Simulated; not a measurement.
C2H7ClOSi can be A, `OCC[SiH2]Cl`, or B, `CC(O)([SiH3])Cl`.

Gas-phase electronic energies from the program, PBE0-D4/def2-TZVP geometries. CBS: MP2 limit from def2 TZ/QZ plus the TZ coupled-cluster correction, frozen cores. DFT in def2-TZVPP. B3LYP here is the variant with VWN-RPA as its local correlation; programs differ in this. One conformer a species, not always the lowest.

A:

```xyz
12

O     1.6652   -0.8196    1.5559
C     1.0407   -0.5161    0.3267
C    -0.2623    0.2482    0.4958
Si   -1.0664    0.7824   -1.1008
Cl   -1.5660   -0.8788   -2.2172
H     1.0908   -1.4115    2.0485
H     0.8687   -1.4269   -0.2614
H     1.7640    0.0903   -0.2245
H    -0.0826    1.1512    1.0920
H    -0.9913   -0.3570    1.0485
H    -0.1446    1.6024   -1.9248
H    -2.3161    1.5355   -0.8386
```

B:

Z-matrix (Å, degrees):
```
C
C 1 1.507
H 1 1.092 2 109.7
H 1 1.090 2 111.0 3 -120.6
H 1 1.093 2 109.1 3 119.0
O 2 1.387 1 107.7 3 -56.4
Si 2 1.909 1 114.7 3 177.0
Cl 2 1.848 1 108.0 3 61.8
H 6 0.963 2 109.5 1 -178.8
H 7 1.486 2 107.0 1 176.3
H 7 1.482 2 110.7 1 -62.6
H 7 1.488 2 108.8 1 58.4
```

Which is lower in electronic energy at CCSD(T)/CBS, and by how much? (Estimate.)

The program gave: A, by 147.8 kJ/mol.

Give E(B) − E(A) in kJ/mol with ωB97M-V, CCSD/def2-TZVPP, HF/def2-TZVPP, B3LYP, BLYP-D4, B3LYP-D4, r2SCAN-D4. (Best estimate.)

Computed: ωB97M-V 147.0, CCSD/def2-TZVPP 152.1, HF/def2-TZVPP 166.7, B3LYP 147.5, BLYP-D4 131.8, B3LYP-D4 142.2, r2SCAN-D4 142.1. None reverses the order clearly.

Does the order hold for the free energy at 298.15 K (harmonic terms from PBE0-D4)? (Best estimate.)

Computed: Yes: G(B) − G(A) = +140.4 kJ/mol, for one conformer each.

Largest T1 diagnostic: 0.011.

At CCSD(T), def2-SVP lies −14.5 kJ/mol from the extrapolated value and def2-TZVPP −1.5 kJ/mol. From BLYP to BHLYP (50 % exact exchange), in def2-TZVPP and without D4, E(B) − E(A) moves by +17.9 kJ/mol.

Wall-clock times of runs on species here (12 atoms): BLYP-D4/def2-TZVPP single point (2 runs), 2.8 to 3.2 s each; r2SCAN-D4/def2-TZVPP single point (2 runs), 6 to 7 s each; CCSD(T)/def2-SVP single point (2 runs), 8 to 11 s each; B97M-V/def2-TZVPP single point (2 runs), 13 to 15 s each; PBE0-D4/def2-TZVP relaxation (2 runs), 22 to 52 s each; CCSD(T)/def2-TZVPP single point (2 runs), 3.7 to 4.7 min each. They ran on 4 threads of Arm Neoverse V1 (where recorded). Some hosts were shared with other jobs. The program was a development build.
